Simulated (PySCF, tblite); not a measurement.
Isomers of C5H8Cl2Si, one GFN2-xTB conformer each. Single-point energies are computed at PBE0/pcSseg-1 (PySCF, gas phase, no added dispersion term), electronic only.

Question: Rank them by PBE0/pcSseg-1 energy, lowest first (kJ/mol).
A. `[Cl:1][CH:2]([Cl:3])[SiH2:4][C:5]1=[CH:6][CH2:7][CH2:8]1` with Cl1–C2–Si4–C5 59°, C2–Si4–C5–C6 -166°
B. `[Cl:1][CH:2]([Cl:3])[CH:4]=[C:5]1[CH2:6][SiH2:7][CH2:8]1` with Cl1–C2–C4–C5 119°
C. `[CH3:1][Si@@H:2]([Cl:3])[C:4]1=[C:5]([Cl:6])[CH2:7][CH2:8]1` with C1–Si2–C4–C5 34°
D. `[CH3:1][SiH2:2][C@@H:3]1[C:4]([Cl:5])=[CH:6][C@H:7]1[Cl:8]` with C1–Si2–C3–C4 -75°
E. `[CH3:1][SiH2:2][C@@H:3]1[C:4]([Cl:5])=[CH:6][C@@H:7]1[Cl:8]` with C1–Si2–C3–C4 31°
F. `C[C@@H]1[SiH2][C@@H](Cl)C=C1Cl`
G. `[CH3:1][C@@H:2]1[SiH2:3][C@H:4]([Cl:5])[CH:6]=[C:7]1[Cl:8]` with C1–C2–Si3–C4 -107°, C2–Si3–C4–Cl5 103°, Si3–C4–C6–C7 10°, C1–C2–C7–C6 112°
H. `[CH3:1][CH2:2][C:3]#[C:4][SiH2:5][CH:6]([Cl:7])[Cl:8]` with C4–Si5–C6–Cl7 -59°

Answer: C (0.0), G (94.7), F (95.6), D (170.0), E (171.4), B (177.4), H (212.5), A (219.5).

Neighbours about 10 kJ/mol apart or less (C[C@@H]1[SiH2][C@H](Cl)C=C1Cl and C[C@@H]1[SiH2][C@@H](Cl)C=C1Cl; C[SiH2][C@@H]1C(Cl)=C[C@H]1Cl and C[SiH2][C@@H]1C(Cl)=C[C@@H]1Cl; C[SiH2][C@@H]1C(Cl)=C[C@@H]1Cl and ClC(Cl)C=C1C[SiH2]C1; CCC#C[SiH2]C(Cl)Cl and ClC(Cl)[SiH2]C1=CCC1) can change places with a better method, another conformer or zero-point energy. C[C@@H]1[SiH2][C@H](Cl)C=C1Cl and C[C@@H]1[SiH2][C@@H](Cl)C=C1Cl are stereoisomers, 0.9 kJ/mol apart in the conformers taken. C[SiH2][C@@H]1C(Cl)=C[C@H]1Cl and C[SiH2][C@@H]1C(Cl)=C[C@@H]1Cl are stereoisomers, 1.4 kJ/mol apart in the conformers taken. GFN2-xTB itself gives, in the same order: 0.0, 51.6, 52.6, 131.4, 128.1, 129.3, 183.7, 173.4. Both levels put the same isomer lowest; measured from each level's own lowest isomer, the values differ by up to 48.1 kJ/mol (ClC(Cl)C=C1C[SiH2]C1: 129.3 against 177.4).

Question: Which frontier levels, dipoles and rotational constants go with these structures?

Answer: 
```
                        SMILES  HOMO (eV, PBE0/pcSseg-1)  LUMO (eV)  dipole (D)       A, B, C (MHz)
       C[Si@@H](Cl)C1=C(Cl)CC1                     -7.30      -0.64        1.14  1882, 739.3, 555.0
 C[C@@H]1[SiH2][C@H](Cl)C=C1Cl                     -7.39      -0.71        2.08  1761, 826.1, 690.2
C[C@@H]1[SiH2][C@@H](Cl)C=C1Cl                     -7.40      -0.65        2.33  1809, 828.2, 608.1
 C[SiH2][C@@H]1C(Cl)=C[C@H]1Cl                     -7.35      -0.51        1.68  1423, 827.5, 571.4
C[SiH2][C@@H]1C(Cl)=C[C@@H]1Cl                     -7.42      -0.46        0.83  1628, 913.6, 697.7
          ClC(Cl)C=C1C[SiH2]C1                     -7.43      -0.75        3.45  2370, 526.8, 479.9
            CCC#C[SiH2]C(Cl)Cl                     -7.82      -0.57        3.28  2241, 511.3, 436.3
          ClC(Cl)[SiH2]C1=CCC1                     -7.48      -0.45        1.80  1684, 762.2, 747.5
```

Question: What happens when harmonic zero-point energies from GFN2-xTB frequencies are added?

Answer: 
```csv
SMILES,ZPE (kJ/mol),electronic (kJ/mol),with ZPE (kJ/mol)
C[Si@@H](Cl)C1=C(Cl)CC1,298.0,0.0,0.0
C[C@@H]1[SiH2][C@H](Cl)C=C1Cl,294.3,94.7,91.0
C[C@@H]1[SiH2][C@@H](Cl)C=C1Cl,294.1,95.6,91.8
C[SiH2][C@@H]1C(Cl)=C[C@H]1Cl,288.3,170.0,160.3
C[SiH2][C@@H]1C(Cl)=C[C@@H]1Cl,289.0,171.4,162.4
ClC(Cl)C=C1C[SiH2]C1,288.6,177.4,168.0
CCC#C[SiH2]C(Cl)Cl,286.4,212.5,200.8
ClC(Cl)[SiH2]C1=CCC1,289.8,219.5,211.3
```

The zero-point energies span 11.6 kJ/mol. The order is unchanged.

Question: As an exercise, what shares would exp(−E/RT) give at 2000 K from these electronic energies alone (no entropy, no degeneracies)?

Answer: RT = 16.629 kJ/mol: C[Si@@H](Cl)C1=C(Cl)CC1 99.3 %, C[C@@H]1[SiH2][C@H](Cl)C=C1Cl 0.3 %, C[C@@H]1[SiH2][C@@H](Cl)C=C1Cl 0.3 %, C[SiH2][C@@H]1C(Cl)=C[C@H]1Cl under 0.1 %, C[SiH2][C@@H]1C(Cl)=C[C@@H]1Cl under 0.1 %, ClC(Cl)C=C1C[SiH2]C1 under 0.1 %, CCC#C[SiH2]C(Cl)Cl under 0.1 %, ClC(Cl)[SiH2]C1=CCC1 under 0.1 %.

Wall-clock times with 16 atoms in the input: PBE0/pcSseg-1 NMR shielding in PySCF (8 runs), 24 s to 2.5 min each. They ran on one thread of various AMD EPYC, Arm Neoverse and Intel Xeon processors. The times give a sense of scale. The hosts were shared with other jobs.
